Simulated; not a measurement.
Consider the ligand exchange at the Sn–O bond: `FC(F)(F)[O][SnH3]` + `C[SeH]` → `C[Se][SnH3]` + `OC(F)(F)F`.

Isolated molecules relaxed with PBE0-D4/def2-TZVP; ΔE leaves out vibrations. CCSD(T)/CBS adds triple-zeta CCSD(T) − MP2 to the extrapolated MP2 energy (def2 sets, frozen cores). Functionals use def2-TZVPP. Elements past krypton have def2 core potentials. For Se, Sn outer-core shells are correlated without core-valence functions, which leaves a few kJ/mol of doubt a bond. Scalar relativity is left out up to krypton. Each species was taken in one conformer, which may not be the lowest.

```tsv
level	ΔE (kcal/mol)	difference from CCSD(T)/CBS
revPBE-D4	-8.5	-0.1
r2SCAN-D4	-7.7	0.7
PBE0-D4	-10.0	-1.6
r2SCANh-D4	-8.3	0.1
PBE-QIDH	-9.6	-1.2
PBE	-8.8	-0.4
r2SCANh	-8.2	0.2
r2SCAN0	-9.0	-0.6
HF/def2-SVP	-6.9	1.5
CCSD(T)/def2-SVP	-6.6	1.8
HF/def2-TZVPP	-7.1	1.3
SCS-MP2/def2-TZVPP	-7.0	1.4
HF/def2-QZVPP	-6.6	1.8
MP2/def2-QZVPP	-9.1	-0.7
SCS-MP2/def2-QZVPP	-7.5	0.9
HF/CBS(def2)	-6.6	1.8
CCSD(T)/CBS	-8.4	0
```

Largest T1 diagnostic among the species: 0.013.

From BLYP to BHLYP (50 % exact exchange), in def2-TZVPP and without D4, ΔE moves by −1.1 kcal/mol. Leaving LDA and LC-ωPBE aside and taking each functional with its dispersion term where it has one, the values, not all of them listed here, spread over 4.7 kcal/mol, from HSE06-D4 to B97M-V. LDA lies −0.7 kcal/mol from PBE without D4. At CCSD(T), def2-SVP lies +1.8 kcal/mol from the extrapolated value and def2-TZVPP +1.1 kcal/mol.

CCSD(T)/CBS has its own doubt, a few kJ/mol and more with outer-core shells, so smaller differences from it don't rank the levels.

Wall times of runs on species here (6 to 9 atoms): revPBE-D4/def2-TZVPP single point (4 runs), 1.3 to 2.2 s each; r2SCANh-D4/def2-TZVPP single point (4 runs), 2.8 to 6 s each; B97M-V/def2-TZVPP single point (4 runs), 3.9 to 8.5 s each; PBE0-D4/def2-TZVP vibrational analysis (4 runs), 43 s to 2.8 min each. They ran on 2 to 4 threads of Arm Neoverse V1 (where recorded). Some hosts were shared, so the times are rough. The program was a development build.
